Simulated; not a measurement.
Calculated with an electronic-structure code (gas phase, PBE0-D4/def2-TZVP geometries, no zero-point term in ΔE). CBS: MP2 limit from def2 TZ/QZ plus the TZ coupled-cluster correction, frozen cores. This one scheme is used for every species. Functionals use def2-TZVPP. B3LYP here is the variant with VWN-RPA as its local correlation; programs differ in this. HSE06 is defined as in plane-wave codes. Each species was taken in one conformer, which may not be the lowest.

Reaction (formal exchange of groups at a B–C bond): `SCBCl` + `C#N` → `N#CBCl` + CH₃SH

| level | ΔE (eV) |
| --- | --- |
| r2SCANh-D4 | -0.40 |
| B2PLYP | -0.43 |
| r2SCAN | -0.42 |
| B3LYP | -0.46 |
| r2SCANh | -0.41 |
| HSE06 | -0.41 |
| MP2/def2-SVP | -0.41 |
| CCSD(T)/def2-TZVPP | -0.37 |

Q: What does CCSD(T)/CBS give? (Estimate.)

A: Computed: -0.35 eV. The listed levels differ from it by -0.05, -0.08, -0.07, -0.11, -0.06, -0.06, -0.06, -0.02 eV.

Largest T1 diagnostic among the species: 0.014.

The D4 term adds +0.04 eV with B3LYP and +0.02 eV with PBE0; it sums over pairs of atoms, weighted by their polarisabilities, and B3LYP, whose exchange is more repulsive, gets the larger term. At CCSD(T), def2-SVP lies −0.05 eV from the extrapolated value and def2-TZVPP −0.02 eV. From BLYP to BHLYP (50 % exact exchange), in def2-TZVPP and without D4, ΔE moves by +0.08 eV.

CCSD(T)/CBS has its own doubt, a few kJ/mol and more with outer-core shells, so smaller differences from it don't rank the levels.

Wall times of runs on species here (3 to 8 atoms): CCSD(T)/def2-SVP single point (4 runs), 0.2 to 3.8 s each; r2SCANh-D4/def2-TZVPP single point (4 runs), 0.65 to 7 s each; CCSD(T)/def2-TZVPP single point (4 runs), 0.6 to 73 s each; PBE0-D4/def2-TZVP vibrational analysis (4 runs), 3.6 s to 2.8 min each. They ran on 2 to 4 threads of Intel Xeon 6975P-C or Intel Xeon Platinum 8259CL (where recorded). Some hosts were shared, so the times are rough. The program was a development build.
